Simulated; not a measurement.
Values are calculated unless marked as measured or tabulated.
All-electron atom: Sg II in [Rn] 5f14 6d3 7s2. Level of theory: Dirac Kohn-Sham, BLYP, spin-unpolarised, spherical densities, point nucleus; open shells are shared between the two j in proportion to 2j + 1 (a radial shooting solver on a logarithmic mesh with Libxc functionals).

Spin-orbit splittings of the eigenvalues, e(l+1/2) - e(l-1/2), with zeta = 2 splitting/(2l+1) and mean radii in bohr:

shell,occ.,splitting (eV),zeta (eV),<r> j=l-1/2,<r> j=l+1/2
2p,6,7998,5332,0.03519,0.04757
3p,6,1910,1274,0.1092,0.1313
3d,10,346.8,138.7,0.1122,0.1184
4p,6,532.0,354.6,0.2487,0.2898
4d,10,90.27,36.11,0.2821,0.2934
4f,14,25.90,7.400,0.2738,0.2791
5p,6,145.2,96.77,0.5177,0.6019
5d,10,20.99,8.396,0.6470,0.6742
5f,14,3.700,1.057,0.8529,0.8769
6p,6,25.28,16.86,1.181,1.440
6d,3,1.587,0.6347,2.082,2.238

Cost: the calculation behind this needed 0.22 s (wall time) on one thread (processor not recorded).
